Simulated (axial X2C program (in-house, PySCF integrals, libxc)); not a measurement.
## Spin–orbit effects down a group: molecules with Be (ions), CCSD(T)

Calculated with an in-house relativistic program for diatomic molecules, spin-free (one-electron X2C) or two-component (2c: spin–orbit coupling with atomic mean-field Coulomb and Gaunt terms, which also bring small scalar terms), in Dyall basis sets with cores contracted in-house; open shells are unrestricted.

Basis sets: At dyall-acv3z, Be dyall-av3z, Br dyall-acv3z, Cl dyall-av3z, F dyall-av3z, I dyall-acv3z. Frozen shells (counts by l): BeF⁻ F 1s, Be 1s, 10 electrons correlated; BeCl⁻ Cl 2s1p, Be 1s, 10 electrons correlated; BeBr⁻ Br 3s2p1d, Be 1s, 10 electrons correlated; BeI⁻ I 4s3p2d, Be 1s, 10 electrons correlated; BeAt⁻ At 5s4p3d1f, Be 1s, 10 electrons correlated. Coupled cluster in natural virtuals with an MP2 remainder. Where the outer core of a metal is frozen, bonds come out longer and ionisation energies lower.

```
molecule  spin-free state  Re (Å)  ωe (cm⁻¹)  De (eV)  2c state  Re 2c (Å)  ωe 2c (cm⁻¹)  De 2c (eV)
    BeF⁻   M_S = 0, Λ = 0   1.419     1051.3     3.55     Ω = 0      1.419        1051.4        3.55
   BeCl⁻   M_S = 0, Λ = 0   1.937      574.2     1.57     Ω = 0      1.937         574.1        1.57
   BeBr⁻                ?       ?          ?        ?         ?          ?             ?           ?
    BeI⁻   M_S = 0, Λ = 0   2.472      299.3     0.75     Ω = 0      2.476         297.2        0.75
   BeAt⁻   M_S = 0, Λ = 0   2.598      265.6     0.68     Ω = 0      2.631         251.7        0.66
```

Task: Estimate the 2c Re and ωe of BeBr⁻ as the mean of its neighbours in the table.

Result: Re ≈ 2.207 Å, ωe ≈ 435.6 cm⁻¹. The CCSD(T) runs give the row below, so the estimate misses by 0.073 Å and -5.1 cm⁻¹.

| molecule | spin-free state | Re (Å) | ωe (cm⁻¹) | De (eV) | 2c state | Re 2c (Å) | ωe 2c (cm⁻¹) | De 2c (eV) |
| --- | --- | --- | --- | --- | --- | --- | --- | --- |
| BeBr⁻ | M_S = 0, Λ = 0 | 2.133 | 441.2 | 1.18 | Ω = 0 | 2.134 | 440.7 | 1.18 |

Fragments in 2c: F- + Be, Cl- + Be, Br- + Be, I- + Be, At- + Be. Each entry is the lowest single determinant of a limited PBE0 search at one distance. De goes to single-determinant-based atoms at the same level (for ions the charge split of lowest energy) and is withheld (n/a) where an atom does not fit its ground term or J level. Main or longest-lived isotopes.

Run times: 10 timed runs behind this (inputs of 2 atoms) took 14 to 53 s of wall time each (median 21 s), on one thread of Arm Neoverse V1 or Arm Neoverse V2. The hosts were shared with other jobs.
